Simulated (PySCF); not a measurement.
A geometry optimisation on `C=C[Se]C`.

Method: PBE0-D3(BJ)/def2-SVP geometry optimisation, gas phase (PySCF 2.14.0). Start geometry: GFN2-xTB. A driver script takes a list of jobs; this job's settings line and coordinates (Å) are shown.

Input:
```
{"job": {"xc": "PBE0", "basis": "def2-SVP", "d3": "d3bj", "grid": 1, "maxiter": 30, "shake": 0.01, "kind": "geom"}, "charge": 0, "multiplicity": 1}
C      2.100680    -0.770990     0.163410
C      0.836170    -0.292030     0.230940
Se    -0.302960     0.012750    -1.276710
C     -1.808250     0.652820    -0.274980
H      2.540040    -0.989640    -0.794640
H      2.671020    -0.890980     1.042240
H      0.377470    -0.046900     1.174490
H     -2.169610    -0.128930     0.393340
H     -1.574180     1.549900     0.305730
H     -2.619940     0.883070    -0.984870
```

Q: What does the run print?

A: 
```
step   0  E = -2518.64227922  max force = 0.043818
step   1  E = -2518.64470904  max force = 0.006036
step   2  E = -2518.64495547  max force = 0.001190
step   3  E = -2518.64496409  max force = 0.001251
step   4  E = -2518.64497615  max force = 0.000432
optimisation converged
```

Energies in Eh; «max force» is the largest Cartesian gradient component in Eh/bohr.

Q: How much energy does the optimisation release, in kcal/mol?

A: E(step 0) − E(last step) = 0.002697 Eh, which is 1.7 kcal/mol.

Q: Give the first gradient maximum in eV/Å.

A: With 1 Eh/bohr = 51.422 eV/Å, 2.253 eV/Å.

Main results: final energy -2518.64498 Eh after 4 steps; dipole 1.42 D.

Q: Where do the atoms end?

A: 0.097 Å rms from the input after alignment:
```
atom  x, y, z in Å
C1     2.1554   -0.5479    0.1146
C2     0.8509   -0.2869    0.2240
Se3   -0.3465   -0.1532   -1.2322
C4    -1.8792    0.5145   -0.2457
H5     2.6490   -0.6807   -0.8526
H6     2.7770   -0.6342    1.0088
H7     0.3839   -0.1565    1.2065
H8    -2.2185   -0.2237    0.4933
H9    -1.6402    1.4677    0.2438
H10   -2.6793    0.6805   -0.9793
```

Q: Estimate the wall time. Hardware: an AMD EPYC 7B13 with one thread, no GPU, shared host. And the peak memory of the process?

A: About 16 s, with 0.43 GiB resident at the peak, the Python interpreter and its libraries included.
Labels such as C1 count atoms from 1, the log's own numbers from 0.
